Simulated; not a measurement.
Calculated with an electronic-structure code (gas phase, PBE0-D4/def2-TZVP geometries, no zero-point term in ΔE). CCSD(T)/CBS is the MP2 limit (def2-TZVPP, def2-QZVPP) plus CCSD(T) − MP2 in def2-TZVPP, frozen cores. DFT in def2-TZVPP. One conformer a species, not always the lowest.

`C=CBB(C)F` + `C=COCC` → `CCOB(C)F` + `C=CBC=C`  (formal exchange of groups at a B–B bond)

Question: Is it downhill or uphill in electronic energy at CCSD(T)/CBS, and by how much? (Estimate.)

Answer: Computed: Downhill: ΔE = -246.9 kJ/mol.

Question: What do these levels give: PBE-D4, PBE, HF/def2-TZVPP, MP2/def2-QZVPP, MP2/CBS(def2), CCSD/CBS(def2)? (Best estimate.)

Answer: the program gave: PBE-D4 -226.6, PBE -226.3, HF/def2-TZVPP -255.7, MP2/def2-QZVPP -253.1, MP2/CBS(def2) -253.1, CCSD/CBS(def2) -248.1 kJ/mol.

Largest T1 diagnostic among the species: 0.012.

From PBE to PBE0 (25 % exact exchange), in def2-TZVPP and without D4, ΔE moves by −7.8 kJ/mol.

Wall-clock times of runs on species here: CCSD(T)/def2-TZVPP single point (4 runs), 4.8 s to 5 min each. They ran on 2 to 4 threads of AMD EPYC 7R13 or Arm Neoverse V1, plus one NVIDIA H100 GPU for one of the runs. Shared hosts and GPUs; development build.
